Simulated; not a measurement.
`NCc1ccccc1` and `FCc1ccccc1` differ in one atom or group.

PBE0-D4/def2-TZVP geometries, multiplicity 1. Each molecule was computed in one conformer, which needn't be the lowest.

```csv
property,`NCc1ccccc1`
size of the dipole moment (B3LYP/def2-TZVPP) / D,1.18
size of the dipole moment (ωB97M-V/def2-TZVPP) / D,1.23
HOMO energy (B3LYP/def2-TZVPP) / eV,-6.53
HOMO–LUMO gap (ωB97M-V/def2-TZVPP) / eV,10.68
HOMO energy (PBE0/def2-TZVPP) / eV,-6.75
HOMO–LUMO gap (PBE0/def2-TZVPP) / eV,6.48
```

Problem. Give the same properties after the change, and the shifts. (Best estimate.)

Solution. Computed: 
```json
{"property": "size of the dipole moment (B3LYP/def2-TZVPP) / D", "`FCc1ccccc1`": "1.57", "shift": "0.39"}
{"property": "size of the dipole moment (ωB97M-V/def2-TZVPP) / D", "`FCc1ccccc1`": "1.56", "shift": "0.33"}
{"property": "HOMO energy (B3LYP/def2-TZVPP) / eV", "`FCc1ccccc1`": "-6.98", "shift": "-0.45"}
{"property": "HOMO–LUMO gap (ωB97M-V/def2-TZVPP) / eV", "`FCc1ccccc1`": "10.88", "shift": "0.20"}
{"property": "HOMO energy (PBE0/def2-TZVPP) / eV", "`FCc1ccccc1`": "-7.19", "shift": "-0.44"}
{"property": "HOMO–LUMO gap (PBE0/def2-TZVPP) / eV", "`FCc1ccccc1`": "6.80", "shift": "0.32"}
```

With PBE0 the HOMO falls by 0.44 eV and the LUMO falls by 0.11 eV, so the gap widens by about 0.33 eV. PBE moves the HOMO by -0.77 eV and ωB97M-V by -0.30 eV. Dipoles are sizes alone; their direction can turn.

B3LYP here is the variant with VWN-RPA as its local correlation; programs differ in this.

Positive LUMOs are unbound, so they and the gaps depend on the basis.

Wall times of runs on species here (15 to 17 atoms): PBE0-D4/def2-TZVPP single point (2 runs), 4.2 to 12 s each on 2 to 4 threads, plus one NVIDIA H100 GPU for one of the runs; PBE0-D4/def2-TZVP vibrational analysis, 10 min on 4 threads. They ran on AMD EPYC 7R13 or Arm Neoverse V1. The hosts and some GPUs were shared, and the program was a development build.
